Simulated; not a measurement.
Reactions of C₂H₆F₂Ge, SMILES `C[C](F)(F)[GeH3]`.

Program: an electronic-structure code. Geometries: PBE0-D4/def2-TZVP. ΔE: electronic, gas phase. CCSD(T)/CBS is the MP2 limit (def2-TZVPP, def2-QZVPP) plus CCSD(T) − MP2 in def2-TZVPP, frozen cores. This one scheme is used for every species. For Ge outer-core shells are correlated without core-valence functions, which leaves a few kJ/mol of doubt a bond. Scalar relativity is left out up to krypton. Each species was taken in one conformer, which may not be the lowest. Close contacts that the SMILES don't draw, and that count in the energies: H···Si 1.62 Å in `C[Si]1(Cl)C[SiH2]1`.

(1) Order these by ΔE at CCSD(T)/CBS, lowest first. (An estimate is asked.)
A. `C[C](F)(F)[GeH3]` + `C[O][Zn][OH]` → `C[O][Zn][O]C` + `F[CH](F)[GeH3]`
B. `C[C](F)(F)[GeH3]` + `[OH][GeH2][F]` → `[F][GeH2][O][GeH3]` + `CC(F)F`
C. `C[C](F)(F)[GeH3]` + `CC#CS` → `CC#C[S][GeH3]` + `CC(F)F`
D. `C[C](F)(F)[GeH3]` + `N[SiH3]` → `[SiH3][NH][GeH3]` + `CC(F)F`
E. `C[C](F)(F)[GeH3]` + `Cl[SiH]1C[SiH2]1` → `C[Si]1(Cl)C[SiH2]1` + `F[CH](F)[GeH3]`
F. `C[C](F)(F)[GeH3]` + CH₃OH → `COC(C)(F)F` + GeH₄

Largest T1 diagnostic: 0.017, for `C[O][Zn][OH]`.

## Answers

(1) C (-0.92 eV), B (-0.75 eV), D (-0.50 eV), F (-0.23 eV), E (+0.06 eV), A (+1.03 eV).

Wall-clock times of runs on species here (5 to 12 atoms): PBE0-D4/def2-TZVPP single point (16 runs), 0.6 to 4.2 s each; PBE0-D4/def2-TZVP vibrational analysis (11 runs), 15 s to 3 min each. They ran on 2 to 4 threads of various AMD EPYC and Arm Neoverse processors (where recorded). Some hosts were shared, so the times are rough. The program was a development build.
